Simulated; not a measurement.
Reactions of Cl3F2HSi2 (`F[SiH](F)[Si](Cl)(Cl)Cl`).

Program: an electronic-structure code. Geometries: PBE0-D4/def2-TZVP. ΔE: electronic, gas phase. CCSD(T)/CBS is the MP2 limit (def2-TZVPP, def2-QZVPP) plus CCSD(T) − MP2 in def2-TZVPP, frozen cores. This one scheme is used for every species. Functionals use def2-TZVPP. def2 core potentials past Kr. For Ge, Sn outer-core shells are correlated without core-valence functions, which leaves a few kJ/mol of doubt a bond. Scalar relativity is left out up to krypton. One conformer a species, not always the lowest.

| reaction | CCSD(T)/CBS(def2) (kJ/mol) |
| --- | --- |
| `F[SiH](F)[Si](Cl)(Cl)Cl` → `F[Si](Cl)(Cl)Cl` + `F[SiH]` | 198 |
| `F[SiH](F)[Si](Cl)(Cl)Cl` + `[NH2][GeH3]` → `F[SiH](F)[NH][GeH3]` + `Cl[SiH](Cl)Cl` | -112 |
| `F[SiH](F)[Si](Cl)(Cl)Cl` → `F[Si]F` + `Cl[SiH](Cl)Cl` | 123 |
| `F[SiH](F)[Si](Cl)(Cl)Cl` + H₂ → `F[SiH](F)[SiH](Cl)Cl` + HCl | ? |
| `F[SiH](F)[Si](Cl)(Cl)Cl` + `C=C[SiH3]` → `C=C[SiH2][SiH](F)F` + `Cl[SiH](Cl)Cl` | -7 |
| `F[SiH](F)[Si](Cl)(Cl)Cl` + `[SiH3]S` → `F[SiH](F)S[SiH3]` + `Cl[SiH](Cl)Cl` | -90 |
| `F[SiH](F)[Si](Cl)(Cl)Cl` → `F[Si](F)(Cl)[SiH](Cl)Cl` | ? |
| `F[SiH](F)[Si](Cl)(Cl)Cl` + `OB(O)O` → `OB(O)O[Si](Cl)(Cl)Cl` + `F[SiH2]F` | ? |
| `F[SiH](F)[Si](Cl)(Cl)Cl` + `[SnH4]` → `Cl[Si](Cl)(Cl)[SnH3]` + `F[SiH2]F` | -49 |
| `F[SiH](F)[Si](Cl)(Cl)Cl` + CH₄ → `C[SiH](F)F` + `Cl[SiH](Cl)Cl` | -28 |

**Question.** Fill in the missing values. (Best estimate.)

**Answer.** Computed: `F[SiH](F)[Si](Cl)(Cl)Cl` + H₂ → `F[SiH](F)[SiH](Cl)Cl` + HCl: +77.8 kJ/mol; `F[SiH](F)[Si](Cl)(Cl)Cl` → `F[Si](F)(Cl)[SiH](Cl)Cl`: -10.5 kJ/mol; `F[SiH](F)[Si](Cl)(Cl)Cl` + `OB(O)O` → `OB(O)O[Si](Cl)(Cl)Cl` + `F[SiH2]F`: -125.5 kJ/mol.

Largest T1 diagnostic: 0.015, for `F[SiH]`.

Wall times of runs on species here (2 to 12 atoms): PBE0-D4/def2-TZVPP single point (22 runs), 0.05 to 12 s each on 2 to 4 threads, plus one NVIDIA H100 GPU for 4 of the runs; PBE0-D4/def2-TZVP vibrational analysis (16 runs), 0.15 s to 6.9 min each on 2 to 4 threads, plus one NVIDIA H100 GPU for one of the runs. They ran on various AMD EPYC, Arm Neoverse and Intel Xeon processors (where recorded). Some hosts and some GPUs were shared, so the times are rough. The program was a development build.
